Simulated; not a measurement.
Reactions of CH5NSiTe, SMILES `N=C[Te][SiH3]`.

Isolated molecules relaxed with PBE0-D4/def2-TZVP; ΔE leaves out vibrations. CBS: MP2 limit from def2 TZ/QZ plus the TZ coupled-cluster correction, frozen cores. This one scheme is used for every species, atoms too. Functionals use def2-TZVPP. No spin–orbit coupling; open shells (•) take unrestricted orbitals. Spin–orbit coupling would lower the free atoms: a little for C, Si; strongly for Te. def2 core potentials past Kr. For Te outer-core shells are correlated without core-valence functions, so the limit isn't a true one: a few kJ/mol of doubt a bond, and 10 to 20 or more in all where bonds break to atoms. One conformer a species, not always the lowest.

| reaction | ωB97M-V (eV) | B2PLYP (eV) | PBE0-D4 (eV) | CCSD/CBS(def2) (eV) |
| --- | --- | --- | --- | --- |
| `N=C[Te][SiH3]` + CH₄ → `C[Te]C=N` + SiH₄ | 1.00 | 1.01 | 1.10 | 0.99 |
| `N=C[Te][SiH3]` + `CC=O` → `CC(=O)[Te][SiH3]` + `C=N` | -0.17 | -0.15 | -0.16 | -0.16 |
| `N=C[Te][SiH3]` + H₂ → `C=N` + `[SiH3][TeH]` | -0.48 | -0.44 | -0.38 | -0.51 |
| `N=C[Te][SiH3]` → C• + 5 H• + N• + Si• + Te• | 29.78 | 29.47 | 29.83 | 29.35 |
| `N=C[Te][SiH3]` + `C=O` → `O=C[Te][SiH3]` + `C=N` | -0.21 | -0.24 | -0.23 | -0.19 |
| `N=C[Te][SiH3]` + `NBCl` → `N=CNBCl` + `[SiH3][TeH]` | 0.04 | 0.11 | 0.08 | 0.10 |
| `N=C[Te][SiH3]` + `C=C` → `C=C[Te][SiH3]` + `C=N` | 0.12 | 0.16 | 0.18 | 0.09 |
| `N=C[Te][SiH3]` + `CC` → `CC[Te][SiH3]` + `C=N` | 0.16 | 0.23 | 0.24 | 0.10 |
| `N=C[Te][SiH3]` + `OBO` → `OB(O)[Te][SiH3]` + `C=N` | -0.63 | -0.54 | -0.59 | -0.63 |
| `N=C[Te][SiH3]` → `C1N[SiH2][Te]1` | -0.97 | -0.82 | -0.96 | -0.99 |

Task: Give the CCSD(T)/CBS values in the same order. (An estimate is asked.)

Result: Computed: 1.02, -0.18, -0.39, 29.98, -0.20, 0.15, 0.12, 0.14, -0.60, -0.94 eV.

Largest T1 diagnostic: 0.016, for `O=C[Te][SiH3]`.

Wall-clock times of runs on species here (2 to 12 atoms): PBE0-D4/def2-TZVPP single point (20 runs), 0.05 to 6 s each; B97M-V/def2-TZVPP single point (14 runs), 0.15 to 18 s each; wB97M-V/def2-TZVPP single point (20 runs), 0.15 to 22 s each; PBE0-D4/def2-TZVP relaxation (20 runs), 0.15 to 55 s each; PBE0-D4/def2-TZVP vibrational analysis (14 runs), 0.15 s to 5.2 min each; CCSD(T)/def2-TZVPP single point (20 runs), 0.1 s to 7.5 min each. They ran on 2 to 4 threads of various AMD EPYC and Arm Neoverse processors (where recorded). Some hosts were shared, so the times are rough. The program was a development build.
